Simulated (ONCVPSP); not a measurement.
# Scattering properties, ONCV potential for holmium (Ho)

| Item | Value |
| --- | --- |
| Element | holmium |
| Generator | ONCVPSP 4.0.1 |
| Type | optimised norm-conserving Vanderbilt (ONCV) |
| Functional | PBE |
| Relativity | scalar-relativistic |
| Frozen core | [Kr] 4d10 |
| Valence charge | 21 |
| Reference configuration | 4f11 5s2 5p6 6s1.5 (charge +0.5) |
| Partial waves | 5s+6s: rc 1.70 bohr, ncon 4, nbas 8, qcut 6.7 1/bohr, 3 projectors, debl 1.1 Ha; 5p: rc 1.50 bohr, ncon 4, nbas 8, qcut 4.5 1/bohr, 1 projector; d scattering state at 0.06 Ha: rc 1.45 bohr, ncon 3, nbas 6, qcut 6.6 1/bohr, 1 projector; 4f: rc 0.85 bohr, ncon 4, nbas 8, qcut 22.7 1/bohr, 2 projectors, debl 2 Ha |
| Local potential | polynomial inside 0.80 bohr (lpopt 5, dvloc0 0 Ha) |
| Core correction | none |

In the d channel the program set the typed energies aside and used 0.050 Ha.

The phase is arctan(r·R′/R) of the radial function R(r), unwrapped; energies in Ha, scanned from -3 to 5 Ha. A pole is an energy at which the radial function vanishes at the test radius. The pseudo phase is shifted by a multiple of π to meet the all-electron one at the reference energy, and phase errors are pseudo minus all-electron; the curves can meet again beyond the range given. Levels narrower than the energy grid can be missing from the lists of poles.

```json
{"channel": "s", "radius (bohr)": "1.73", "reference energy (Ha)": "-0.23", "poles, all-electron": "-1.06", "poles, pseudo": "-1.06", "unbroken range about the reference energy with phases within 0.05 rad": "the whole range", "phase error 1 Ha above the reference energy (rad)": "+0.000"}
{"channel": "p", "radius (bohr)": "1.52", "reference energy (Ha)": "-1.07", "poles, all-electron": "1.60", "poles, pseudo": "1.54", "unbroken range about the reference energy with phases within 0.05 rad": "below 3.9", "phase error 1 Ha above the reference energy (rad)": "-0.000"}
{"channel": "d", "radius (bohr)": "1.47", "reference energy (Ha)": "0.05", "poles, all-electron": "4.77", "poles, pseudo": "1.68", "unbroken range about the reference energy with phases within 0.05 rad": "below 1.0", "phase error 1 Ha above the reference energy (rad)": "-0.060"}
{"channel": "f", "radius (bohr)": "0.86", "reference energy (Ha)": "-0.23", "poles, all-electron": "2.88", "poles, pseudo": "2.88", "unbroken range about the reference energy with phases within 0.05 rad": "the whole range", "phase error 1 Ha above the reference energy (rad)": "+0.000"}
```

Note: ghosts flagged at negative energy: s at -397.1 eV, p at -135.3 eV; GHOST(+) flagged for d at 48.1 eV. A true bound ghost makes a file unfit for plane-wave use.

Phases in the d channel:

| E (Ha) | all-electron | pseudo |
| --- | --- | --- |
| -2.98 | 1.157 | 1.129 |
| -2.54 | 1.101 | 1.072 |
| -2.10 | 1.025 | 0.995 |
| -1.66 | 0.916 | 0.886 |
| -1.22 | 0.750 | 0.721 |
| -0.78 | 0.486 | 0.464 |
| -0.34 | 0.084 | 0.076 |
| 0.10 | -0.392 | -0.392 |
| 0.54 | -0.775 | -0.790 |
| 0.98 | -1.024 | -1.075 |
| 1.42 | -1.181 | -1.319 |
| 1.86 | -1.285 | -2.271 |
| 2.30 | -1.360 | -4.247 |
| 2.74 | -1.416 | -4.421 |
| 3.18 | -1.460 | -4.502 |
| 3.62 | -1.496 | -4.555 |
| 4.06 | -1.527 | -4.596 |
| 4.50 | -1.555 | -4.628 |
| 4.94 | -1.581 | -4.656 |

Run time: the ONCVPSP run behind this needed 4.7 s on one thread (processor not recorded).
